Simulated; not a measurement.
All-electron atom: Hs III in [Rn] 5f14 6d5 7s1. All-electron calculation, scalar-relativistic Kohn-Sham, SCAN, spin-polarised, spherical densities, finite nucleus; open shells are filled with parallel spins first (spin-orbit coupling, left out, can overturn this in heavy ions); meta-GGA in the generalised Kohn-Sham scheme; Fermi nuclear charge, rms radius 5.97 fm (estimated from 0.836 A^(1/3) + 0.57 fm). Program: a radial shooting solver on a logarithmic mesh with Libxc functionals.

Normalised radial functions P(r) = r R(r), r in bohr:

| r | 6p down | 5f up |
|---|---|---|
| 0.0016 | 0.0099 | 0.0000 |
| 0.002186 | 0.0158 | 0.0000 |
| 0.002986 | 0.0250 | 0.0000 |
| 0.004047 | 0.0388 | 0.0000 |
| 0.005529 | 0.0596 | 0.0001 |
| 0.007553 | 0.0891 | 0.0002 |
| 0.01032 | 0.1275 | 0.0005 |
| 0.01398 | 0.1698 | 0.0014 |
| 0.01911 | 0.2053 | 0.0042 |
| 0.0261 | 0.2075 | 0.0118 |
| 0.03566 | 0.1414 | 0.0313 |
| 0.04833 | -0.0073 | 0.0755 |
| 0.06602 | -0.2002 | 0.1688 |
| 0.09019 | -0.2862 | 0.3308 |
| 0.1232 | -0.1037 | 0.5414 |
| 0.167 | 0.2548 | 0.6870 |
| 0.2281 | 0.3769 | 0.5749 |
| 0.3117 | -0.0515 | 0.0655 |
| 0.4258 | -0.5451 | -0.6718 |
| 0.5817 | -0.3051 | -1.1804 |
| 0.7884 | 0.5048 | -1.1680 |
| 1.077 | 1.0457 | -0.7973 |
| 1.471 | 0.8894 | -0.3921 |
| 2.01 | 0.4340 | -0.1380 |
| 2.724 | 0.1273 | -0.0333 |
| 3.722 | 0.0192 | -0.0047 |
| 5.085 | 0.0013 | -0.0003 |
| 6.946 | 0.0000 | 0.0000 |

6p down: eigenvalue -64.713 eV, 4 radial nodes at r = 0.0477, 0.135, 0.304, 0.659 bohr, <r> = 1.28 bohr, 90 % of the charge inside 1.83 bohr. 5f up: eigenvalue -62.748 eV, 1 radial node at r = 0.321 bohr, <r> = 0.803 bohr, 90 % of the charge inside 1.23 bohr.

Empty levels of this run are not shown, since the potential may be unsettled where no density lies.

The run behind this took 0.31 s of wall time on one thread (processor not recorded).
